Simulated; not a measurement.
Re2+, configuration [Xe] 4f14 5d5 (the NIST ground configuration). All-electron calculation, Dirac Kohn-Sham, BLYP, spin-unpolarised, spherical densities, point nucleus; open shells fill j = l - 1/2 first. Program: a radial shooting solver on a logarithmic mesh with Libxc functionals.

Spin-orbit splittings of the eigenvalues, e(l+1/2) - e(l-1/2), with zeta = 2 splitting/(2l+1) and mean radii in bohr:

| shell | occ. | splitting (eV) | zeta (eV) | <r> j=l-1/2 | <r> j=l+1/2 |
|---|---|---|---|---|---|
| 2p | 6 | 1440 | 960.2 | 0.06246 | 0.07053 |
| 3p | 6 | 312.8 | 208.5 | 0.1870 | 0.2019 |
| 3d | 10 | 67.88 | 27.15 | 0.1765 | 0.1811 |
| 4p | 6 | 73.01 | 48.68 | 0.4450 | 0.4785 |
| 4d | 10 | 13.49 | 5.395 | 0.4934 | 0.5048 |
| 4f | 14 | 2.512 | 0.7177 | 0.5764 | 0.5852 |
| 5p | 6 | 10.99 | 7.324 | 1.137 | 1.239 |
| 5d | 5 | 0.9654 | 0.3862 | 1.767 | 1.826 |

The run behind this needed 0.18 s on one thread (processor not recorded).
